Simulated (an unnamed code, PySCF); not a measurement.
Gas-phase reaction 2 R1 → P1, each structure at its B3LYP-D3(BJ)/def2-TZVP stationary point, reached from a drawn start (curvature not checked).
R1: CH4 (SMILES C), charge 0, multiplicity 1.
P1, C2H8 (SMILES C.C) (charge 0, multiplicity 1):
```xyz
10

C     -0.0001     0.0000    -1.8343
H      0.0003    -0.0003    -2.9235
H      1.0260     0.0086    -1.4695
H     -0.5059    -0.8929    -1.4698
H     -0.5207     0.8846    -1.4703
C      0.0001     0.0000     1.8343
H     -0.0003    -0.0003     2.9235
H      0.5207     0.8846     1.4703
H     -1.0260     0.0086     1.4695
H      0.5059    -0.8929     1.4698
```

P less R. No zero-point or thermal terms. One arrangement of each flexible species, with no search for the lowest. No counterpoise correction.

Frozen-core correlation throughout. CBS: X⁻³ extrapolation of the correlation energy, Hartree–Fock from the larger set.

The values were computed with the unnamed code; PySCF for the D3/D4 terms. No computed number here is a measurement.

Problem. Estimate the reaction energy that BHLYP-D4/def2-TZVPPD returns for this input.

Solution. -0.5 kcal/mol

Problem. What is the computed reaction energy (MP2/CBS(aug-cc-pVTZ, aug-cc-pVQZ) + ΔCCSD(T)/aug-cc-pVTZ)?

Solution. -0.5 kcal/mol

Problem. What is the computed reaction energy (B2PLYP-D4/def2-TZVPPD)?

Solution. -0.4 kcal/mol
